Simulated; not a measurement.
Gas-phase electronic energies from the program, PBE0-D4/def2-TZVP geometries. CBS: MP2 limit from def2 TZ/QZ plus the TZ coupled-cluster correction, frozen cores. This one scheme is used for every species, atoms too. Functionals use def2-TZVPP. HSE06 is defined as in plane-wave codes. Open shells (•) are unrestricted, without spin–orbit coupling. Each species was taken in one conformer, which may not be the lowest.

Consider the homolysis of the C–H bond: `C[SiH](O)F` → `[CH2][SiH](O)F`• + H•.

| level | ΔE (kJ/mol) |
| --- | --- |
| PBE0 | 440.5 |
| HSE06 | 440.8 |

(1) What does CCSD(T)/CBS give? (Estimate.)

Largest T1 diagnostic among the species: 0.012.

Answers

(1) The program gave: +456.2 kJ/mol. The listed levels differ from it by -15.7, -15.4 kJ/mol.

Leaving LDA and LC-ωPBE aside and taking each functional with its dispersion term where it has one, the values, not all of them listed here, spread over 20.2 kJ/mol, from r2SCAN0-D4 to ωB97M-V. LDA lies +54.3 kJ/mol from PBE without D4, its usual overbinding. In def2-TZVPP, CCSD(T) changes the Hartree–Fock value by +109.6 kJ/mol (the triples alone add +4.5 kJ/mol) and MP2 changes it by +109.1 kJ/mol; breaking electron pairs costs correlation energy, which Hartree–Fock lacks. At CCSD(T), def2-SVP lies −16.1 kJ/mol from the extrapolated value and def2-TZVPP −7.2 kJ/mol: correlation converges slowly with the basis, and small sets miss more of it in the bonded molecule than in its fragments.

CCSD(T)/CBS has its own doubt, a few kJ/mol and more with outer-core shells, so smaller differences from it don't rank the levels.

Wall-clock times of runs on species here (8 to 9 atoms): PBE0-D4/def2-TZVPP single point (2 runs), 1.3 to 2.5 s each; r2SCAN0-D4/def2-TZVPP single point (2 runs), 2 to 3.7 s each; PBE0-D4/def2-TZVP relaxation (2 runs), 16 to 22 s each; PBE0-D4/def2-TZVP vibrational analysis (2 runs), 34 s to 1.8 min each. They ran on 2 to 4 threads of Intel Xeon Platinum 8581C (where recorded). Some hosts were shared, and the program was a development build.
